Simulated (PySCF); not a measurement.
# Magnetisability: SMILES CC#C/C(C)=C/OC=O, C$_{7}$H$_{8}$O$_{2}$

Molfile (atoms numbered from 1):
```
C7H8O2
     RDKit          3D

 17 16  0  0  0  0  0  0  0  0999 V2000
   -3.6618    0.1326   -0.4819 C   0  0  0  0  0  0  0  0  0  0  0  0
   -2.2442   -0.0027   -0.2442 C   0  0  0  0  0  0  0  0  0  0  0  0
   -1.0586   -0.0991   -0.0629 C   0  0  0  0  0  0  0  0  0  0  0  0
    0.3209   -0.2594    0.2034 C   0  0  0  0  0  0  0  0  0  0  0  0
    0.6917   -1.1913    1.3169 C   0  0  0  0  0  0  0  0  0  0  0  0
    1.2138    0.4099   -0.5314 C   0  0  0  0  0  0  0  0  0  0  0  0
    2.5736    0.2815   -0.3051 O   0  0  0  0  0  0  0  0  0  0  0  0
    3.4091    0.9710   -1.0667 C   0  0  0  0  0  0  0  0  0  0  0  0
    3.1287    1.7181   -1.9575 O   0  0  0  0  0  0  0  0  0  0  0  0
   -4.1426    0.5822    0.3872 H   0  0  0  0  0  0  0  0  0  0  0  0
   -3.8372    0.7662   -1.3509 H   0  0  0  0  0  0  0  0  0  0  0  0
   -4.1045   -0.8472   -0.6616 H   0  0  0  0  0  0  0  0  0  0  0  0
    0.3070   -2.1890    1.1100 H   0  0  0  0  0  0  0  0  0  0  0  0
    1.7709   -1.2368    1.4278 H   0  0  0  0  0  0  0  0  0  0  0  0
    0.2466   -0.8494    2.2503 H   0  0  0  0  0  0  0  0  0  0  0  0
    0.9404    1.0813   -1.3336 H   0  0  0  0  0  0  0  0  0  0  0  0
    4.4393    0.7442   -0.7434 H   0  0  0  0  0  0  0  0  0  0  0  0
  1  2  1  0
  2  3  3  0
  3  4  1  0
  4  5  1  0
  4  6  2  0
  6  7  1  0
  7  8  1  0
  8  9  2  0
  1 10  1  0
  1 11  1  0
  1 12  1  0
  5 13  1  0
  5 14  1  0
  5 15  1  0
  6 16  1  0
  8 17  1  0
M  END
```

Method used: GIAO CAM-B3LYP/pcSseg-1 magnetisability, rotational g tensor and spin-rotation constants, non-relativistic, gas phase (PySCF 2.14.0). Geometry: GFN2-xTB.

Question: How diamagnetic is it, and how anisotropic?

Answer: Isotropic -1239 × 10⁻³⁰ J/T², or -74.6 × 10⁻⁶ cm³/mol; principal values -1344, -1266, -1108 × 10⁻³⁰ J/T², anisotropy 208 × 10⁻³⁰ J/T² (root of half the summed squared differences of the principal values). The susceptibility is in cgs units.

Question: Split it along the inertial axes a, b, c into diamagnetic and paramagnetic parts about the centre of mass, with the quadrupole moment.

Answer: 
| axis | χ (10⁻⁶ cm³/mol) | diamagnetic (10⁻⁶ cm³/mol) | paramagnetic (10⁻⁶ cm³/mol) | summed x² of all electrons (Å²) | quadrupole Θ (D Å) |
| --- | --- | --- | --- | --- | --- |
| a | -74.8 | -472.5 | 397.6 | 413.1 | +9.92 |
| b | -68.1 | -1813.5 | 1745.4 | 97.0 | -5.64 |
| c | -80.9 | -2164.0 | 2083.1 | 14.4 | -4.28 |

Anisotropies 2χaa − χbb − χcc = -0.6 and 2χbb − χaa − χcc = +19.4 × 10⁻⁶ cm³/mol. Θ is traceless in Buckingham's convention.

Question: And the rotational g tensor?

Answer: 
```
axis  rotational constant (GHz)        g  nuclear part  electronic part
   a                     3.4194  -0.0345        0.6043          -0.6388
   b                     0.6884  -0.0061        0.5584          -0.5645
   c                     0.5772  -0.0019        0.5629          -0.5648
```
Asymmetric top; isotopes 12C, 1H, 16O; no vibrational averaging.

The PySCF run behind this (17 atoms in its input) took 88 s on one thread of Arm Neoverse N1, with a peak memory of 1 GiB. The host was shared with other jobs, which can slow a run.
